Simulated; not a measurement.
Consider the hydrogenolysis of the Si–N bond: `C=N[SiH](N)Cl` + H₂ → `C=N[SiH2]Cl` + NH₃.

Gas-phase electronic energies from the program, PBE0-D4/def2-TZVP geometries. CCSD(T)/CBS is the MP2 limit (def2-TZVPP, def2-QZVPP) plus CCSD(T) − MP2 in def2-TZVPP, frozen cores. This one scheme is used for every species. DFT in def2-TZVPP. One conformer a species, not always the lowest.

```
         level  ΔE (kJ/mol)
       PBE0-D4         39.6
    r2SCAN0-D4         44.8
  CAM-B3LYP-D4         42.9
        B2PLYP         39.1
   HF/def2-SVP         22.3
  MP2/def2-SVP         38.2
  HF/CBS(def2)         29.4
CCSD/CBS(def2)         40.1
```

(1) What does CCSD(T)/CBS give? (An estimate is asked.)

Largest T1 diagnostic among the species: 0.012.

Results:

(1) Computed: +43.1 kJ/mol. The listed levels differ from it by -3.5, 1.7, -0.2, -4.0, -20.8, -4.9, -13.7, -3.0 kJ/mol.

From BLYP to BHLYP (50 % exact exchange), in def2-TZVPP and without D4, ΔE moves by +4.1 kJ/mol. In def2-TZVPP, CCSD(T) changes the Hartree–Fock value by +11.7 kJ/mol (the triples alone add +3.0 kJ/mol) and MP2 changes it by +19.0 kJ/mol. Leaving LDA and LC-ωPBE aside and taking each functional with its dispersion term where it has one, the values, not all of them listed here, spread over 6.8 kJ/mol, from B2PLYP to r2SCAN-D4. LDA lies +11.4 kJ/mol from PBE without D4.

CCSD(T)/CBS has its own doubt, a few kJ/mol and more with outer-core shells, so smaller differences from it don't rank the levels.

Wall times of runs on species here (2 to 10 atoms): CCSD(T)/def2-SVP single point (4 runs), 0.1 to 3.9 s each; PBE0-D4/def2-TZVP vibrational analysis (4 runs), 0.15 s to 2.2 min each. They ran on 2 to 4 threads of various AMD EPYC and Arm Neoverse processors (where recorded). Some hosts were shared, and the program was a development build.
